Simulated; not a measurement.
Problem. Fr3.25+, 83.75 electrons, occupied as [Xe] 4f14 5d10 6p(up 2.5, down 2.5) 6s(up 0.75, down 0) (fractional occupations, a model configuration). Method: scalar-relativistic Kohn-Sham, SCAN, spin-polarised, spherical densities, finite nucleus; meta-GGA in the generalised Kohn-Sham scheme; Fermi nuclear charge, rms radius 5.6951 fm; computed with a radial shooting solver on a logarithmic mesh with Libxc functionals. Some entries of the table are withheld. Estimate them.

| orbital | occ. | eigenvalue (eV) | <1/r> (bohr^-1) |
|---|---|---|---|
| 1s up | 1 | -101457.7 | 111.3 |
| 1s down | 1 | -101457.6 | 111.3 |
| 2s up | 1 | -18622.06 | 26.23 |
| 2s down | 1 | -18622.03 | 26.23 |
| 2p up | 3 | -15748.27 | 22.51 |
| 2p down | 3 | -15748.22 | 22.51 |
| 3s up | 1 | -4633.779 | 9.710 |
| 3s down | 1 | -4633.755 | 9.710 |
| 3p up | 3 | -3819.912 | 8.644 |
| 3p down | 3 | -3819.883 | 8.644 |
| 3d up | 5 | -3049.384 | 8.060 |
| 3d down | 5 | -3049.347 | 8.060 |
| 4s up | 1 | -1154.153 | 4.206 |
| 4s down | 1 | -1154.126 | 4.206 |
| 4p up | 3 | -886.6324 | 3.751 |
| 4p down | 3 | -886.6067 | 3.751 |
| 4d up | 5 | -595.1897 | 3.382 |
| 4d down | 5 | -595.1427 | 3.382 |
| 4f up | 7 | -280.0609 | 3.019 |
| 4f down | 7 | -279.9848 | 3.019 |
| 5s down | 1 | (1) | 1.832 |
| 5s up | 1 | (2) | 1.834 |
| 5p down | 3 | -179.6766 | 1.588 |
| 5p up | 3 | -179.5571 | 1.588 |
| 5d up | 5 | -91.5180 | 1.280 |
| 5d down | 5 | -91.4091 | 1.283 |
| 6s up | 0.75 | (3) | 0.7640 |
| 6p up | 2.5 | -41.1184 | 0.6311 |
| 6p down | 2.5 | -40.2247 | 0.6256 |

Solution. 
(1) 5s down eigenvalue (eV): -258.5704
(2) 5s up eigenvalue (eV): -258.4571
(3) 6s up eigenvalue (eV): -59.7546

Run time: the calculation behind this took 0.31 s of wall time on one thread (processor not recorded).
